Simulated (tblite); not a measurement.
All values are computed: GFN2-xTB (tblite) harmonic vibrations without scaling, gas phase. The method is semi-empirical: single wavenumbers can be off by several per cent or more. Modes of hydrogen on silicon can be 10 to 20 % off. One conformer each. Thermal functions are those of the rigid rotor and harmonic oscillator, without mixing of conformers.

Question: Order these by their heat capacity Cp at 298.15 K, highest first (cal/(mol K)).
A. `C1=CC=C2C=NC=CC2=C1`
B. `c1c(sccc1=O)C(F)=C(F)F`
C. `O(C)[C@H]([Si@@H](COC)Cl)C`
D. `C=CO/C=C(\C(=C)C=C)C`
E. `CCOC1=CC=CC=C1C`
F. `C=CC(=O)F`

Answer: C (47.0), D (44.6), B (41.5), E (40.3), A (31.2), F (18.6).

```csv
SMILES,atoms,mass (u),symmetry number,modes under 300 cm⁻¹,ZPE (kcal/mol),S translation (cal/(mol K)),S rotation,S vibration,S,Cp
COC[Si@@H](Cl)[C@H](C)OC,22,168.04,1,12,109.2,41.3,30.7,46.3,118.3,47.0
C=CO/C=C(/C)C(=C)C=C,22,136.09,1,9,112.5,40.7,30.0,35.7,106.4,44.6
O=c1ccsc(C(F)=C(F)F)c1,15,191.99,1,7,51.8,41.7,31.2,33.0,105.9,41.5
CCOc1ccccc1C,22,136.09,1,8,115.6,40.7,29.7,29.1,99.4,40.3
c1ccc2cnccc2c1,17,129.06,1,2,82.2,40.5,28.9,13.9,83.3,31.2
C=CC(=O)F,8,74.02,1,2,32.8,38.8,25.2,8.1,72.2,18.6
```

Entropies and Cp are for 298.15 K and 1 bar.

Run times: 4 of the runs behind this (GFN2-xTB harmonic vibrations; inputs of 15 to 22 atoms) took 0.59 to 1 s of wall time each, on one thread of Arm Neoverse V1 or Arm Neoverse V2. The hosts were shared with other jobs.
